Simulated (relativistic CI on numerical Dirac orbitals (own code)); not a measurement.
Slater and spin-orbit integrals, Cm36+

These numbers are calculated, not measured: Dirac-Coulomb-Breit CI, KLI orbitals optimised for each configuration, QED by a radiative potential, unscaled Slater integrals (own radial code, finite nucleus).

Slater integrals F^k, G^k are unscaled and averaged over j, outside the closed core [Kr]; ζ comes from projecting the Hamiltonian with its Breit term on Σ l·s of the shell.

- 4d10 4f13 5s: ζ(4f) = 34425, G^3(4f,5s) = 48383 cm⁻¹; <r>(4f) = 0.3108, <r^2>(4f) = 0.1111, <r>(5s) = 0.5551, <r^2>(5s) = 0.3437 (bohr units).
- 4d10 4f12 5s2: F^2(4f,4f) = 338790, F^4(4f,4f) = 220580, F^6(4f,4f) = 161220, ζ(4f) = 34986 cm⁻¹; <r>(4f) = 0.3088, <r^2>(4f) = 0.1095 (bohr units).
- 4d10 4f13 5p: ζ(4f) = 34500, F^2(4f,5p) = 136200, G^2(4f,5p) = 41064, G^4(4f,5p) = 38969, ζ(5p) = 541780 cm⁻¹; <r>(4f) = 0.3107, <r^2>(4f) = 0.1109, <r>(5p) = 0.5965, <r^2>(5p) = 0.3987 (bohr units).

Averages of the first 10 configurations, taken without configuration mixing, which lowers the lowest level and can move excited configurations by several eV; other configurations of the list can lie among them:

```json
{"Configuration": "4d10 4f14", "Parity": "even", "States": "1", "Average energy above the lowest level (eV)": "0.2"}
{"Configuration": "4d10 4f13 5s", "Parity": "odd", "States": "28", "Average energy above the lowest level (eV)": "214.6"}
{"Configuration": "4d10 4f12 5s2", "Parity": "even", "States": "91", "Average energy above the lowest level (eV)": "442.5"}
{"Configuration": "4d10 4f13 5p", "Parity": "even", "States": "84", "Average energy above the lowest level (eV)": "359.3"}
{"Configuration": "4d10 4f12 5s 5p", "Parity": "odd", "States": "1092", "Average energy above the lowest level (eV)": "583.5"}
{"Configuration": "4d10 4f13 5d", "Parity": "odd", "States": "140", "Average energy above the lowest level (eV)": "524.3"}
{"Configuration": "4d10 4f12 5p2", "Parity": "even", "States": "1365", "Average energy above the lowest level (eV)": "732.3"}
{"Configuration": "4d10 4f12 5s 5d", "Parity": "even", "States": "1820", "Average energy above the lowest level (eV)": "751.8"}
{"Configuration": "4d9 4f14 5s", "Parity": "even", "States": "20", "Average energy above the lowest level (eV)": "622.0"}
{"Configuration": "4d9 4f13 5s2", "Parity": "odd", "States": "140", "Average energy above the lowest level (eV)": "847.1"}
```

Time and hardware: the run behind this took 3.3 s (wall time) on one thread (processor not recorded).
